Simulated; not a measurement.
The numbers below are computed, except where a source is named.
Q: These are the eigenvalues of the occupied orbitals of an atom or ion with whole-number occupations (hartree). Code: a radial shooting solver on a logarithmic mesh with Libxc functionals. Model: scalar-relativistic Kohn-Sham, LDA (Slater exchange, VWN5 correlation), spin-polarised, spherical densities, finite nucleus; Fermi nuclear charge, rms radius of each element as measured or else 0.836 A^(1/3) + 0.57 fm.

| orbital | eigenvalue |
|---|---|
| 1s up | -3653.161 |
| 1s down | -3652.795 |
| 2s up | -838.1629 |
| 2s down | -837.8444 |
| 2p up | -749.1906 |
| 2p down | -748.8026 |
| 3s up | -339.3682 |
| 3s down | -338.2881 |
| 3p up | -313.4593 |

Which element is it, and in what charge state? The configuration may be excited. Open shells, if any, are filled with parallel spins first.

A: Z = 84, polonium, charge +70: Po70+ in [Ne] 3s2 3p2. The list shows which subshells hold electrons but not how many an open one holds; the 1s level, -3653.2 hartree, gives Z - s = 85.5 by -(Z - s)^2/2, which with screening and relativity narrows Z to a few neighbours, and the depths of the outer levels then fix element, charge and occupations together.

Run time: the run behind this needed 0.09 s (wall time) on one thread (processor not recorded).
